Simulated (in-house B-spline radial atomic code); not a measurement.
# Bh³⁺: [Rn] 5f14 6d4

All numbers are computed (Dirac-Kohn-Sham HSE06, spherical fractional occupations; Fermi nucleus of rms radius 5.97332 fm) with an all-electron radial atomic-structure program (B-spline basis), not measured.

Z_r = [3n² - l(l+1)]/(2<r>); Z_e = n√(-2ε); the last column is Slater's effective charge. Values are occupation-weighted means over j. An effective charge above Z reflects the relativistic contraction of the inner shells.

| shell | electrons | ε (eV) | <r> (bohr) | Z_r | Z_e | Slater |
| --- | --- | --- | --- | --- | --- | --- |
| 1s | 2 | -169530 | 0.0107 | 140.20 | 111.62 | 106.70 |
| 2s | 2 | -33767 | 0.04394 | 136.55 | 99.64 | 102.85 |
| 2p | 6 | -27208 | 0.04289 | 116.57 | 89.44 | 102.85 |
| 3s | 2 | -8969.5 | 0.1157 | 116.68 | 77.03 | 95.75 |
| 3p | 6 | -7168.8 | 0.1223 | 102.21 | 68.86 | 95.75 |
| 3d | 10 | -5565 | 0.1146 | 91.62 | 60.67 | 85.85 |
| 4s | 2 | -2522.5 | 0.2487 | 96.52 | 54.46 | 79.25 |
| 4p | 6 | -1926.1 | 0.272 | 84.56 | 47.59 | 79.25 |
| 4d | 10 | -1336.7 | 0.2846 | 73.78 | 39.65 | 67.85 |
| 4f | 14 | -830.11 | 0.2724 | 66.08 | 31.24 | 56.45 |
| 5s | 2 | -644.7 | 0.4984 | 75.25 | 34.42 | 49.35 |
| 5p | 6 | -445.93 | 0.5646 | 64.65 | 28.62 | 49.35 |
| 5d | 10 | -240.64 | 0.6512 | 52.98 | 21.03 | 35.85 |
| 6s | 2 | -129.51 | 1.058 | 51.06 | 18.51 | 17.35 |
| 6p | 6 | -78.091 | 1.305 | 40.61 | 14.37 | 17.35 |
| 5f | 14 | -67.603 | 0.8304 | 37.93 | 11.15 | 24.45 |
| 6d | 4 | -30.623 | 1.919 | 26.58 | 9.00 | 5.95 |

The least bound orbital is 6d5/2 at -29.82 eV, and it is also the most diffuse (<r> = 1.96 bohr).

Spin-orbit splittings of the orbital energies (j = l + 1/2 above j = l - 1/2 when positive): 2p 8392 eV, 3p 2011 eV, 3d 362.5 eV, 4p 563.7 eV, 4d 95.44 eV, 4f 27.43 eV, 5p 154.3 eV, 5d 22.51 eV, 6p 28.62 eV, 5f 4.148 eV, 6d 2.012 eV.

For the 1s electron the small component carries 18.3 % of the norm, the zero-frequency Breit interaction raises the level by 883.6 eV, self-energy by 673.3 eV, and vacuum polarisation lowers it by 216.1 eV.

Caution: exact exchange at fractional occupations of open shells leaves self-interaction of up to several eV.

The calculation behind this took 11 s on one thread (processor not recorded).
